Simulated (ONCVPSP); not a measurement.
## How hard is this thallium (Tl) ONCV potential?

- Element: Tl
- Generator: ONCVPSP 4.0.1
- Type: optimised norm-conserving Vanderbilt (ONCV)
- Functional: Wu-Cohen
- Relativity: scalar-relativistic
- Frozen core: [Kr] 4d10 4f14
- Valence charge: 21
- Reference configuration: 5s2 5p6 5d10 6s2 6p1
- Partial waves: 5s+6s: rc 1.60 bohr, ncon 3, nbas 6, qcut 7.3 1/bohr, 2 projectors; 5p+6p: rc 1.75 bohr, ncon 4, nbas 8, qcut 7.4 1/bohr, 2 projectors; 5d: rc 1.30 bohr, ncon 4, nbas 7, qcut 8.2 1/bohr, 2 projectors, debl 2.3 Ha
- Local potential: polynomial inside 1.00 bohr (lpopt 1, dvloc0 4 Ha)
- Core correction: Teter function, fcfact 1.75, rcfact 1.6

**Question.** For each optimised wave give the share of its norm inside rc, the residual kinetic energy above qcut (Ha) and the cutoffs (Ha) for errors of 10, 1, 0.1 and 0.01 mHa per electron.

**Answer.**

```
         wave  norm inside rc  residual KE  10 mHa  1 mHa  0.1 mHa  0.01 mHa
           5s           0.984      8.8e-06     7.8   18.2     22.2      27.3
           6s           0.132      2.1e-05     7.6   19.1     23.7      35.0
           5p           0.970      1.4e-07    14.4   18.1     21.2      23.7
           6p           0.045      1.5e-06    10.0   13.9     17.0      19.8
           5d           0.506      6.7e-05    18.4   22.7     27.6      91.8
d projector 2           0.062      1.8e-05    16.4   21.4     25.8      40.5
```

The occupied waves need 23 Ha and 28 Ha for 1 and 0.1 mHa. 2 of 4 tests not solved or not reliable.

Run time: the ONCVPSP run behind this needed 3.7 s (wall time) on one thread (processor not recorded).
